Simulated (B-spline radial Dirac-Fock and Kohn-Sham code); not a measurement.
A summary of the ionisation energies of lawrencium (Z = 103) against charge, from Dirac-Fock ΔSCF + Breit + QED and from the NIST table. The largest relative steps of the computed values, from charge +5 on, come at Lr²⁵⁺ (78 electrons left, 548.3 to 754.0 eV); Lr⁷⁵⁺ (28 electrons left, 6388.2 to 10050.5 eV); Lr⁹³⁺ (10 electrons left, 16247.9 to 34700.4 eV); Lr¹⁰¹⁺ (2 electrons left, 43718.2 to 170111.6 eV). The median of |NIST − computed| / NIST over the 99 ions is 2.09 %.

```csv
charge,computed (eV),NIST (eV)
0,3.74,4.96
7,122.9,121
18,375.4,403
25,754.0,745
32,1007.4,1020
39,1490.2,1570
46,2419.8,2290
53,3018.6,2960
60,4036.3,3996
67,5178.0,4990
74,6388.2,6390
81,11274.1,11470
88,13911.7,13300
95,35785.0,33400
102,172923.0,172928
```
